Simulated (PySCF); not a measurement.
System: C$_{5}$H$_{8}$ (charge 0, singlet). 
Geometry from a B3LYP-D3(BJ)/def2-TZVP (unnamed code) optimisation:
```
C
C 1 1.3390
H 2 1.0858 1 117.29
H 1 1.0862 2 117.83 3 0.00
C 1 1.4510 4 115.37 2 180.00
C 5 1.3352 1 123.78 4 0.00
H 6 1.0816 5 121.69 1 -180.00
H 6 1.0840 7 116.95 5 -180.00
H 5 1.0844 6 118.57 7 0.00
C 2 1.4949 3 115.19 1 180.00
H 10 1.0884 2 113.08 3 180.00
H 10 1.0941 11 107.94 9 122.64
H 10 1.0941 11 107.94 12 114.72
```

Dispersion corrections to the total energy (kcal/mol) from the dftd3 and dftd4 libraries through PySCF: D3(BJ) without and D4 with the three-body term, each with the damping fitted for the functional named.

| functional | D3(BJ) | D4 |
|---|---|---|
| HSE06 | -3.62 | -4.14 |
| BP86 | -8.74 | -6.97 |
| B3LYP | -9.81 | -8.52 |
| BHLYP | ? | -5.87 |
| revPBE | -15.14 | -18.66 |
| TPSSh | -6.60 | ? |
| LC-wPBE | -5.25 | ? |

Problem. Fill in the missing entries.

Solution. 
- BHLYP, D3(BJ): -7.44
- TPSSh, D4: -6.59
- LC-wPBE, D4: -5.89
